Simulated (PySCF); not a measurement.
Molecule: `InChI=1S/H2Se/h1H2`.

Geometry:
```json
{"atom": "Se1", "x (Å)": "0.019", "y (Å)": "0.650", "z (Å)": "0.009"}
{"atom": "H2", "x (Å)": "-1.057", "y (Å)": "-0.350", "z (Å)": "-0.027"}
{"atom": "H3", "x (Å)": "1.044", "y (Å)": "-0.403", "z (Å)": "-0.027"}
```

Geometry PBE0-D3(BJ)/def2-SVP throughout; GIAO in PySCF 2.14, gas phase, one conformer, non-relativistic; equivalent atoms averaged; functional PBE0.

(1) How do the shifts δ (against Me2Se, TMS at the same level) depend on the basis set? (ppm; last column core-seconds on 1 thread of an Arm Neoverse V1, shared host)

(2) Which nucleus moves most, in ppm?

(3) Taking the largest basis, pcSseg-3 (157 functions), as the yardstick, rank the others by their worst heavy-atom deviation.

Answers

(1) 
```csv
basis set,functions,Se1,H2/H3,core-s
STO-3G,20,-142.8,-0.16,0.55
pcSseg-0,29,-250.7,1.04,0.8
6-31G,31,-195.6,0.89,1.2
6-31G*,36,-215.6,1.24,1.2
cc-pVDZ,37,-286.7,1.03,1.4
def2-SVP,42,-298.6,1.03,1.2
pcSseg-1,51,-328.1,1.15,1.9
aug-cc-pVDZ,54,-334.5,1.07,1.8
def2-TZVP,60,-314.2,1.20,1.7
cc-pVTZ,71,-317.1,1.17,2.5
pcSseg-2,91,-346.8,1.20,1.5
pcSseg-3,157,-356.8,1.12,6.1
```

(2) Se1 (selenium bonded to 2 H): from -356.8 ppm with pcSseg-3 to -142.8 ppm with STO-3G. The smallest spread is 1.41 ppm, at H2/H3.

(3) pcSseg-2 10.0 ppm (91 functions), aug-cc-pVDZ 22.3 ppm (54 functions), pcSseg-1 28.6 ppm (51 functions), cc-pVTZ 39.6 ppm (71 functions), def2-TZVP 42.5 ppm (60 functions), def2-SVP 58.1 ppm (42 functions), cc-pVDZ 70.1 ppm (37 functions), pcSseg-0 106.1 ppm (29 functions), 6-31G* 141.1 ppm (36 functions), 6-31G 161.1 ppm (31 functions), STO-3G 214.0 ppm (20 functions).

Relativistic effects, spin–orbit coupling among them, are left out; they matter for Se and for the light atoms bonded to it.

A small basis that lands close on one nucleus may do so by chance; judge by the trend and by all nuclei.
